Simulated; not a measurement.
Coupled-cluster diagnostics for the cluster NaC₄⁺ (the lowest singlet isomer of a short search).

Geometry of the singlet (r2SCAN-D4/def2-SVP):

```xyz
5

Na   -0.917   -2.704    0.876
C     0.610    1.803   -0.581
C     0.928    0.493   -0.013
C    -0.144   -0.430    0.135
C    -0.477    0.838   -0.417
```

Correlated methods freeze 5 core orbitals; core or outer-core shells of Na are correlated, in sets that lack core-valence functions. In CCSD on the charge 1 quintet the largest single amplitude is 0.26, so its Hartree–Fock determinant may place the open shell otherwise than the density functionals do. The geometry of the singlet was relaxed on an unsound state (restricted singlet, unstable towards broken spin symmetry at other levels and untested here). At PBE0-D4/def2-TZVP a broken-symmetry singlet of charge 1 lies 0.42 eV below the triplet, each at its own geometry. At PBE0-D4/def2-TZVP a broken-symmetry singlet of charge 1 lies 2.77 eV below the quintet, each at its own geometry. The structure comes from a short search, and lower isomers may exist.

Geometry of the charge 1 triplet (r2SCAN-D4/def2-SVP):

```xyz
5

Na    1.946   -0.581    2.089
C    -1.273    0.380   -1.366
C     0.023    0.009   -1.062
C     0.325   -0.097    0.349
C    -1.022    0.289   -0.010
```

Geometry of the charge 1 quintet (r2SCAN-D4/def2-SVP):

Cartesian coordinates in Å:
```
Na -2.665 1.057 -0.370
C 1.710 -0.640 0.211
C 0.519 -0.819 -0.531
C -0.263 0.282 -0.158
C 0.699 0.119 0.848
```

Task: Estimate the CCSD(T) correlation energy, the shares of MP2 and (T), T1 and the reference's ⟨S²⟩ for: charge 1, singlet, own geometry in def2-TZVPP; charge 1, triplet, own geometry in def2-TZVPP; charge 1, quintet, own geometry in def2-TZVPP; and the rough time on 4 threads of AMD EPYC 9R45 on a shared host.

Result: 
| state | basis | correlation (eV) | MP2 share (%) | (T) share (%) | T1 | ⟨S²⟩ (pure) | wall time | remarks |
| --- | --- | --- | --- | --- | --- | --- | --- | --- |
| charge 1, singlet, own geometry | def2-TZVPP | -20.804 | 92.9 | 5.3 | 0.013 | 0.00 (0.00) | 4.6 s | restricted SCF unstable |
| charge 1, triplet, own geometry | def2-TZVPP | -20.111 | 91.9 | 5.2 | 0.027 | 2.09 (2.00) | 22 s | – |
| charge 1, quintet, own geometry | def2-TZVPP | -19.533 | 90.0 | 5.2 | 0.052 | 6.05 (6.00) | 23 s | large T1 (0.052) |
Customary marks for T1 are 0.02 (closed shells), 0.045 (open shells) and about 0.05 (3d metals). T1 exceeds 0.02 in 2 of 3 rows and 0.045 in 1; the higher it lies, the less the single-reference result can be trusted.
